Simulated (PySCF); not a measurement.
## From computed data to an observable: entropy of an ideal gas

Al(H)(OH)2(SH2) (AlH5O2S), SMILES S.[OH][AlH][OH] (of its parts, which are bonded in the computed structure), neutral, multiplicity 1.

The structure is a stationary point at PBE0-D3(BJ)/def2-SVP. Other conformers were not sampled.

PySCF with PBE0-D3(BJ)/def2-SVP gives the harmonic wavenumbers 104, 121, 176, 185, 228, 274, 287, 405, 449, 549, 603, 644, 704, 769, 893, 1195, 1939, 2620, 2723, 3966, 3989 cm⁻¹ and the rotational temperatures 0.2715, 0.1251, 0.0979 K. The molar mass is 96.08 g/mol, the symmetry number 1, the spin multiplicity 1.

### Question
Work out the entropy at 298.15 K and 1 atm in the rigid-rotor, harmonic-oscillator model.

### Answer

Translation (Sackur–Tetrode at 1 atm): S = R[1.5 ln M + 2.5 ln T − 1.16487] = 165.7 J/(mol K).
Rotation: q = (√π/σ) T^1.5/√(θA θB θC) = 158000, S = R[ln q + 3/2] = 112.0 J/(mol K).
Vibration: with u = 1.4388 ν/T, each mode gives R[u/(e^u − 1) − ln(1 − e^−u)]:
```json
[
 {"ν (cm⁻¹)": "104", "modes": "1", "u": "0.50", "S (J/(mol K))": "14.13"},
 {"ν (cm⁻¹)": "121", "modes": "1", "u": "0.58", "S (J/(mol K))": "12.90"},
 {"ν (cm⁻¹)": "176", "modes": "1", "u": "0.85", "S (J/(mol K))": "9.92"},
 {"ν (cm⁻¹)": "185", "modes": "1", "u": "0.89", "S (J/(mol K))": "9.53"},
 {"ν (cm⁻¹)": "228", "modes": "1", "u": "1.10", "S (J/(mol K))": "7.93"},
 {"ν (cm⁻¹)": "274", "modes": "1", "u": "1.32", "S (J/(mol K))": "6.57"},
 {"ν (cm⁻¹)": "287", "modes": "1", "u": "1.38", "S (J/(mol K))": "6.24"},
 {"ν (cm⁻¹)": "405", "modes": "1", "u": "1.95", "S (J/(mol K))": "3.95"},
 {"ν (cm⁻¹)": "449", "modes": "1", "u": "2.17", "S (J/(mol K))": "3.34"},
 {"ν (cm⁻¹)": "549", "modes": "1", "u": "2.65", "S (J/(mol K))": "2.29"},
 {"ν (cm⁻¹)": "603", "modes": "1", "u": "2.91", "S (J/(mol K))": "1.86"},
 {"ν (cm⁻¹)": "644", "modes": "1", "u": "3.11", "S (J/(mol K))": "1.59"},
 {"ν (cm⁻¹)": "704", "modes": "1", "u": "3.40", "S (J/(mol K))": "1.26"},
 {"ν (cm⁻¹)": "769", "modes": "1", "u": "3.71", "S (J/(mol K))": "0.98"},
 {"ν (cm⁻¹)": "893", "modes": "1", "u": "4.31", "S (J/(mol K))": "0.60"},
 {"ν (cm⁻¹)": "1195", "modes": "1", "u": "5.77", "S (J/(mol K))": "0.18"},
 {"ν (cm⁻¹)": "1939", "modes": "1", "u": "9.36", "S (J/(mol K))": "0.01"}
]
```
The stiffer modes add less than 0.005 each. Sum 83.3 J/(mol K).
Spin: R ln 1 = 0.0 J/(mol K).
Total 361.0 J/(mol K); the program's own thermochemistry gives 361.0. Translation makes up 46 % and vibration 23 %. Anharmonicity, hindered rotation and orbital degeneracy are left out.
